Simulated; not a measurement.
A set of 12 reactions (ligand exchange), with CCSD(T)/CBS values in kJ/mol:

```csv
reaction,ΔE
`FC[SiH3]` + `N=C=O` → `O=C=N[SiH3]` + `CF`,-109.3
`OC([SiH3])[TeH]` + `NC(O)(F)F` → `OC(F)(F)N[SiH3]` + `OC[TeH]`,-56.0
`C=N[SiH](C)[SiH3]` + H–F → `C[SiH](F)[SiH3]` + `C=N`,-92.9
`BCC(N)F` + `CN[SiH2]N` → `BN(C)[SiH2]N` + `CC(N)F`,-143.4
`CO[SiH](F)[SiH3]` + `[OH][Sn][OH]` → `[OH][Sn][O][SiH3]` + `CO[SiH2]F`,-115.8
`[NH]=[V]([OH])([OH])[Cl]` + NH₃ → `[NH]=[V]([NH2])([OH])[OH]` + HCl,60.1
`N[SiH2]N[SiH](N)O` + `N[SiH2]S` → `N[SiH2]S[SiH2]N` + `N[SiH](N)O`,-0.2
`NB(Cl)CO` + `BO` → `BOB(N)Cl` + CH₃OH,-87.2
`C[Si](O)(O)[SiH3]` + `[NH2][SnH3]` → `[SiH3][NH][SnH3]` + `C[SiH](O)O`,-75.7
`C[S][AlH][GeH3]` + `N[SiH2]S` → `N[SiH2][S][GeH3]` + `C[S][AlH2]`,-18.8
`F[SiH2][S][AlH2]` + `OBS` → `F[SiH2]OBS` + `[AlH2][SH]`,-36.8
`O[SiH2]B(F)F` + NH₃ → `NB(F)F` + `O[SiH3]`,-137.7
```

Calculated with an electronic-structure code (gas phase, PBE0-D4/def2-TZVP geometries, no zero-point term in ΔE). CBS: MP2 limit from def2 TZ/QZ plus the TZ coupled-cluster correction, frozen cores. This one scheme is used for every species. Functionals use def2-TZVPP. B3LYP here is the variant with VWN-RPA as its local correlation; programs differ in this. Elements past krypton have def2 core potentials. For Ge, Sn, Te, V outer-core shells are correlated without core-valence functions, which leaves a few kJ/mol of doubt a bond. Scalar relativity is left out up to krypton. One conformer a species, not always the lowest.

Q: Give the mean, mean absolute and largest difference (level minus CCSD(T)/CBS, kJ/mol) for: PBE-D4, B3LYP-D4, ωB97X-V, B2PLYP, r2SCAN, PBE0, B3LYP, MP2/def2-TZVPP, SCS-MP2/def2-TZVPP, CCSD/def2-TZVPP, CCSD(T)/def2-TZVPP, MP2/def2-QZVPP, SCS-MP2/def2-QZVPP, HF/CBS(def2). (Best estimate.)

A: The calculation gave: 
```tsv
level	mean	mean absolute	largest
PBE-D4	9.9	11.4	28.6
B3LYP-D4	-0.3	2.8	6.4
ωB97X-V	0.8	3.0	-6.3
B2PLYP	-1.8	4.3	12.3
r2SCAN	2.1	4.5	9.7
PBE0	5.3	6.4	19.1
B3LYP	-1.0	4.9	-13.3
MP2/def2-TZVPP	-1.9	6.3	20.0
SCS-MP2/def2-TZVPP	-3.8	7.1	17.7
CCSD/def2-TZVPP	-1.9	3.2	-6.1
CCSD(T)/def2-TZVPP	-0.4	1.5	-3.6
MP2/def2-QZVPP	-1.9	6.3	19.2
SCS-MP2/def2-QZVPP	-3.8	6.8	17.1
HF/CBS(def2)	-13.4	18.2	-27.8
```

The largest T1 diagnostic in the set is 0.030, for `[NH]=[V]([OH])([OH])[Cl]` (customary mark 0.02).

CCSD(T)/CBS is a level of theory with its own doubt, and the functionals carry their triple-zeta basis error, so these figures describe this set and don't rank the functionals.

Wall times of runs on species here (2 to 15 atoms): PBE-D4/def2-TZVPP single point (46 runs), 0.2 to 10 s each on 2 to 4 threads, plus one NVIDIA H100 GPU for 3 of the runs; wB97X-V/def2-TZVPP single point (46 runs), 0.4 to 20 s each on 2 to 4 threads, plus one NVIDIA H100 GPU for 3 of the runs; PBE0-D4/def2-TZVP relaxation (46 runs), 0.65 s to 3.9 min each on 2 to 4 threads, plus one NVIDIA H100 GPU for 4 of the runs; PBE0-D4/def2-TZVP vibrational analysis (35 runs), 1.2 s to 6.4 min each on 2 to 4 threads. They ran on various AMD EPYC, Arm Neoverse and Intel Xeon processors (where recorded). Some hosts and some GPUs were shared, so the times are rough. The program was a development build.
